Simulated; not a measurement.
A set of 12 reactions (group exchange), with CCSD(T)/CBS values in kJ/mol:

| reaction | ΔE |
| --- | --- |
| `O[SiH2][SiH2]Cl` + `[NH2][GaH2]` → `[NH2][GaH][SiH2]O` + `[SiH3]Cl` | -15.6 |
| `C=C[SiH2]I` + `CF` → `C=C[SiH3]` + `FCI` | 141.2 |
| `NCOC[SiH3]` + `CC(Cl)Cl` → `[SiH3]CC(Cl)Cl` + `COCN` | -11.3 |
| `[AlH2][CH2][SiH2][SeH]` + `CC(C)CN` → `C[CH]([AlH2])CN` + `CC[SiH2][SeH]` | 87.3 |
| `OC[B](Cl)[GeH3]` + `C[CH2][AlH2]` → `[AlH2][CH2][CH2][GeH3]` + `OCBCl` | 4.8 |
| `[F][Ga]([F])[O][SiH3]` + `C=CCCCl` → `C=[CH][Ga]([F])[F]` + `[SiH3]OCCCl` | 102.9 |
| `[F][Ga]([F])[O][SiH3]` + `F[CH2][AlH][SiH3]` → `F[CH]([SiH3])[AlH][SiH3]` + `[OH][Ga]([F])[F]` | 103.0 |
| `[SeH]C1=NCO1` + `C[BH][AlH2]` → `[AlH2][BH]C[SeH]` + `C1=NCO1` | -13.8 |
| `C[Se][AlH][F]` + `[Cl][InH2]` → `C[Se][InH][Cl]` + `[F][AlH2]` | 1.4 |
| `O=C=[N][In]([Cl])[Cl]` + `C#N` → `N#[C][In]([Cl])[Cl]` + `N=C=O` | 32.0 |
| `C#[C][Hf]([Cl])([Cl])[Cl]` + `C[Se]C` → `C[Se][Hf]([Cl])([Cl])[Cl]` + `C#CC` | -91.8 |
| `[NH2][AlH][SeH]` + `[CH3][GeH2][Cl]` → `[CH3][GeH]([Cl])[SeH]` + `[NH2][AlH2]` | 58.8 |

Program: an electronic-structure code. Geometries: PBE0-D4/def2-TZVP. ΔE: electronic, gas phase. CCSD(T)/CBS is the MP2 limit (def2-TZVPP, def2-QZVPP) plus CCSD(T) − MP2 in def2-TZVPP, frozen cores. This one scheme is used for every species. Functionals use def2-TZVPP. B3LYP here is the variant with VWN-RPA as its local correlation; programs differ in this. Elements past krypton have def2 core potentials. For Ga, Ge, Hf, I, In, Se outer-core shells are correlated without core-valence functions, which leaves a few kJ/mol of doubt a bond. Scalar relativity is left out up to krypton. Each species was taken in one conformer, which may not be the lowest. Close contacts that the SMILES don't draw, and that count in the energies: Se···Al 2.70 Å in `[AlH2][CH2][SiH2][SeH]`; Se···Al 2.75 Å in `[AlH2][BH]C[SeH]`.

(1) Give the mean, mean absolute and largest difference (level minus CCSD(T)/CBS, kJ/mol) for: PBE-D4, r2SCAN-D4, B3LYP-D4, B2PLYP, PBE, r2SCAN, B3LYP, HF/def2-TZVPP, MP2/def2-TZVPP, SCS-MP2/def2-TZVPP, CCSD/def2-TZVPP, SCS-MP2/def2-QZVPP, HF/CBS(def2), CCSD/CBS(def2). (Best estimate.)

The largest T1 diagnostic in the set is 0.018, for `N=C=O` (customary mark 0.02).

CCSD(T)/CBS is a level of theory with its own doubt, and the functionals carry their triple-zeta basis error, so these figures describe this set and don't rank the functionals.

## Answers

(1) The calculation gave: 
```tsv
level	mean	mean absolute	largest
PBE-D4	-3.2	7.4	-21.5
r2SCAN-D4	0.8	4.4	8.0
B3LYP-D4	-1.1	4.6	12.3
B2PLYP	0.8	4.2	12.9
PBE	-2.5	7.4	-17.9
r2SCAN	0.9	4.4	8.6
B3LYP	0.1	7.1	17.9
HF/def2-TZVPP	6.1	10.0	34.7
MP2/def2-TZVPP	1.1	3.8	13.5
SCS-MP2/def2-TZVPP	1.5	4.4	11.0
CCSD/def2-TZVPP	1.5	3.5	7.3
SCS-MP2/def2-QZVPP	1.6	3.7	9.7
HF/CBS(def2)	6.6	10.7	36.9
CCSD/CBS(def2)	1.0	1.7	5.3
```

Wall-clock times of runs on species here (3 to 16 atoms): PBE-D4/def2-TZVPP single point (47 runs), 0.35 to 33 s each on 2 to 4 threads; B3LYP-D4/def2-TZVPP single point (47 runs), 0.35 s to 2.8 min each on 2 to 4 threads; r2SCAN-D4/def2-TZVPP single point (47 runs), 0.6 to 60 s each on 2 to 4 threads; CCSD(T)/def2-QZVPP single point (9 runs), 3.6 to 77 s each on 2 to 4 threads, plus one NVIDIA H100 GPU for one of the runs; PBE0-D4/def2-TZVP relaxation (47 runs), 1.3 s to 4.8 min each on 2 to 4 threads, plus one NVIDIA H100 GPU for one of the runs; CCSD(T)/def2-TZVPP single point (47 runs), 0.6 s to 16 min each on 2 to 4 threads, plus one NVIDIA H100 GPU for 2 of the runs. They ran on various AMD EPYC, Arm Neoverse and Intel Xeon processors (where recorded). Some hosts and some GPUs were shared, and the program was a development build.
